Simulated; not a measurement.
Reactions of CCl2GaN (`N#[C][Ga]([Cl])[Cl]`).

Computed with an electronic-structure code on PBE0-D4/def2-TZVP structures; ΔE is electronic, products minus reactants. CCSD(T)/CBS is the MP2 limit (def2-TZVPP, def2-QZVPP) plus CCSD(T) − MP2 in def2-TZVPP, frozen cores. This one scheme is used for every species. DFT in def2-TZVPP. Elements past krypton have def2 core potentials. For Ga, I outer-core shells are correlated without core-valence functions, which leaves a few kJ/mol of doubt a bond. Scalar relativity is left out up to krypton. One conformer a species, not always the lowest.

```
                                                              reaction  r2SCAN-D4 (kcal/mol)  MP2/CBS(def2) (kcal/mol)  ωB97X-V (kcal/mol)  CCSD(T)/CBS(def2) (kcal/mol)
              `N#[C][Ga]([Cl])[Cl]` + HI → `[Cl][Ga]([Cl])[I]` + `C#N`                 -23.4                     -25.1               -22.1                         -23.3
    `N#[C][Ga]([Cl])[Cl]` + pyridine → `N#Cc1ccncc1` + `[Cl][GaH][Cl]`                   5.5                       8.0                 7.7                           8.8
            `N#[C][Ga]([Cl])[Cl]` + H₂O → `[OH][Ga]([Cl])[Cl]` + `C#N`                  -7.0                      -5.6                -6.4                          -5.5
         `N#[C][Ga]([Cl])[Cl]` + SiH₄ → `[SiH3][Ga]([Cl])[Cl]` + `C#N`                  -1.9                       0.0                -0.2                          -0.9
`N#[C][Ga]([Cl])[Cl]` + `CC(C)C#N` → `[Cl][GaH][Cl]` + `CC(C)(C#N)C#N`                  13.5                      13.9                13.8                          14.5
             `N#[C][Ga]([Cl])[Cl]` + CH₃SH → `CSC#N` + `[Cl][GaH][Cl]`                   8.1                      11.5                10.8                          12.2
            `N#[C][Ga]([Cl])[Cl]` + H₂S → `[SH][Ga]([Cl])[Cl]` + `C#N`                 -15.7                     -15.6               -14.1                         -14.8
```

Largest T1 diagnostic: 0.014, for `C#N`.

Wall times of runs on species here (2 to 13 atoms): PBE0-D4/def2-TZVPP single point (17 runs), 0.2 to 6 s each on 2 to 4 threads, plus one NVIDIA H100 GPU for 2 of the runs; PBE0-D4/def2-TZVP vibrational analysis (17 runs), 0.8 s to 4.3 min each on 2 to 4 threads, plus one NVIDIA H100 GPU for 3 of the runs. They ran on various AMD EPYC, Arm Neoverse and Intel Xeon processors (where recorded). Some hosts and some GPUs were shared with other jobs. The program was a development build.
